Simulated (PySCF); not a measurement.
Computed NMR parameters against published values

Bonds (- single, = double, # triple, : aromatic): O1=N2 1.210 Å, N2-O3 1.211 Å, N2-C4 1.448 Å, C4:C5 1.389 Å, C5:C6 1.383 Å, C6:C7 1.385 Å, C7:C8 1.387 Å, C8-F9 1.341 Å, C8:C10 1.382 Å, C10:C4 1.388 Å. C5 carries H11; C6 carries H12; C7 carries H13; C10 carries H14. Formal charges: N2 +1, O3 -1.

Calculated, not measured (PySCF): NMR shieldings at PBE0/pcSseg-1/GIAO, GFN2-xTB geometry. Isolated molecule, a single conformation, no relativistic terms, rapidly exchanging positions averaged.

Reference values: measured (solution, CDCl3; Viesser, Ducati, Tormena, Autschbach, PCCP 2018 (ESI)).
```csv
atoms,quantity,reference,computed,"computed, scaled"
C8,δ ¹³C,162.6,172.5,166.0
```

Reference values: measured (solution, DMSO-d6; Viesser, Ducati, Tormena, Autschbach, PCCP 2018 (ESI)).
```tsv
atoms	quantity	reference	computed	computed, scaled
C8	δ ¹³C	161.7	172.5	166.0
```

Reference values: measured (G. Saielli, R. Bini, A. Bagno, Computational 19F NMR. 2. Organic compounds, RSC Adv. 2014, ESI (exp. from Berger-Braun-Kalinowski 1994 and Everett 1995)).
| atoms | quantity | reference | computed | computed, scaled |
| --- | --- | --- | --- | --- |
| F9 | δ ¹⁹F vs CFCl3 | -109.6 | -112.2 | -109.5 |

Computed shifts are σ(ref) − σ with the named reference compound (TMS for H and C) calculated as an isolated molecule at the same level. The measured values may be among those fitted. Expected solution values come from regression of measured δ (H and C: mostly CDCl3, vs TMS) on computed σ: ¹³C (scatter 2.1 ppm rms, 2.3 ppm with the 13 outliers that the fit left out); ¹⁹F (scatter 6.0 ppm rms, 7.0 ppm with the 5 outliers that the fit left out vs CFCl3, solution or neat liquid, with a term for F on sp3 carbon). Occasional misses reach two or three times the rms, and more in compound classes unlike the fitted ones.

How far are the unscaled ¹³C shifts from the references?

## Answers

Mean signed difference +10.35 ppm, mean absolute 10.35 ppm over 2 comparisons; the largest is +10.8 ppm at C8 (aromatic carbon bearing fluorine).

Run time: the PBE0/pcSseg-1 NMR shielding run behind this (14 atoms in its input) took 23 s (wall time) on one thread (processor not recorded).
